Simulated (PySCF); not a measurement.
Species: (Me2In-mu-NHMe)2, C6H20In2N2.
Cartesian coordinates in Å at the PBE0-D3(BJ)/def2-SVP level; atoms count from 1:
```xyz
30
C6H20In2N2 angstrom
In     0.3153    0.1702    1.6366
C      2.2787    0.7513    2.3486
C     -1.5455   -0.2897    2.6446
N      0.6417   -1.3953    0.0625
C     -0.1721   -2.6023    0.1411
In     0.2504   -0.0099   -1.6604
C      2.1813    0.4781   -2.5186
C     -1.6521   -0.5921   -2.5166
N     -0.1658    1.5314   -0.0835
C     -1.4830    2.1557   -0.0907
H      2.9658    0.8775    1.4976
H      2.6988   -0.0116    3.0212
H      2.2347    1.7022    2.9006
H     -1.4151   -1.1258    3.3477
H     -1.9092    0.5790    3.2135
H     -2.3179   -0.5717    1.9132
H      1.6280   -1.6582    0.0602
H     -1.2406   -2.3365    0.1327
H     -0.0076   -3.2867   -0.7110
H      0.0053   -3.1809    1.0660
H      2.8956    0.7321   -1.7203
H      2.1052    1.3382   -3.2008
H      2.5867   -0.3716   -3.0882
H     -1.5697   -1.5624   -3.0289
H     -2.4115   -0.6853   -1.7254
H     -2.0057    0.1501   -3.2475
H      0.5484    2.2588   -0.1317
H     -1.6736    2.7449   -1.0061
H     -1.6445    2.8270    0.7723
H     -2.2657    1.3829   -0.0419
```

The closed-shell ground state was solved at several levels (PySCF, density fitting, gas phase). Atoms past krypton carry effective core potentials; spin–orbit coupling is left out.

```tsv
level	basis functions	HOMO (eV)	LUMO (eV)	gap (eV)	dipole (D)
CAM-B3LYP/def2-SVPD	384	-7.89	0.26	8.15	0.11
PBE0/pcSseg-1 (def2-TZVP on In)	336	-6.52	0.09	6.61	0.01
```

Task: Estimate the row for B3LYP/pcSseg-1 (def2-TZVP on In), a basis of 336 functions; the other rows only guide the guess.

Result: HOMO -6.29 eV, LUMO -0.19 eV, gap 6.10 eV, dipole 0.02 D.

Task: Over all these levels, which gives the widest orbital gap and which the narrowest?

Result: CAM-B3LYP/def2-SVPD (range-separated hybrid) has the widest, 8.15 eV, and B3LYP/pcSseg-1 (def2-TZVP on In) (global hybrid, 20 % exact exchange) the narrowest, 6.10 eV. Functional and basis both differ between the two, so the spread mixes both effects.

Task: How far do the dipole and the HOMO energy spread over the levels?

Result: The dipole runs from 0.01 to 0.11 D (mean 0.05 D) and the HOMO from -7.89 to -6.29 eV.

One conformer stands for the species.

Wall times with 30 atoms in the input: B3LYP/pcSseg-1 In:def2-TZVP NMR shielding, 62 s; PBE0/pcSseg-1 In:def2-TZVP NMR shielding, 74 s; TDDFT CAM-B3LYP/def2-SVPD, 2.4 min. They ran on 2 threads of Intel Xeon 6975P-C. The times give a sense of scale, and aren't a controlled comparison. The hosts were shared, so the times are rough.
